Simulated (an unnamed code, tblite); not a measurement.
Cost and result up the ladder for Cu(C2H4)(vinyl) (C4H7Cu) (12 atoms). Charge 0, multiplicity 1. Geometry: r2SCAN-D4/def2-SVP.

Cartesian coordinates in Å:
```
Cu 0.2676 0.1337 0.0820
C 1.6299 -0.6145 -1.2558
C 1.1437 0.5857 -1.7169
H 2.5716 -0.6713 -0.6969
H 1.2030 -1.5684 -1.5878
H 0.3130 0.6279 -2.4313
H 1.6821 1.5245 -1.5405
C -0.8471 0.2645 1.6080
C -2.1130 -0.2029 1.6522
H -0.5070 0.7397 2.5459
H -2.5905 -0.7007 0.7956
H -2.7535 -0.1183 2.5454
```

The unnamed code on 2 threads of AMD EPYC 7R13 on a shared host. Times are rough, summed over both states, and most runs start from the orbitals of an earlier one. PBE-QIDH/def2-TZVP serves as the yardstick here, not as an exact answer. Differences are given only for rows in sets of like size (and for xTB, whose basis is part of the method), since another set adds its own error. The other state is a triplet at its own geometry.

The 6-31G sets use Cartesian d functions. The xTB rows come from tblite. B3LYP takes the VWN-RPA correlation. Correlated methods freeze 13 core orbitals.

Second-order perturbation terms are unreliable where d shells bring near-degenerate states, and here PBE-QIDH/def2-TZVP lies more than 0.4 eV from the median of the functionals without such a term.

Correlated methods converge slowly with the basis.

xTB has no spin-polarisation term.

```tsv
level	functions	wall time	triplet − singlet (eV)	difference from PBE-QIDH/def2-TZVP (eV)	remarks
GFN1-xTB	39	–	2.34	-0.96	–
GFN2-xTB	32	–	2.36	-0.95	–
HF/6-31G	79	2.7 s	0.24	–	spin-contaminated (⟨S²⟩ 2.12) (triplet)
B3LYP-D4/6-31G	79	5.6 s	2.31	–	–
PBE-D4/def2-TZVP	211	8.2 s	2.50	-0.80	–
PBE0-D4/def2-TZVP	211	15 s	2.60	-0.71	–
r2SCAN-D4/def2-TZVP (with forces)	211	18 s	2.44	-0.86	–
PBE-QIDH/def2-TZVP	211	28 s	3.31	0.00	test for broken spin undecided (singlet)
ωB97X-V/def2-TZVP	211	42 s	2.80	-0.50	–
```
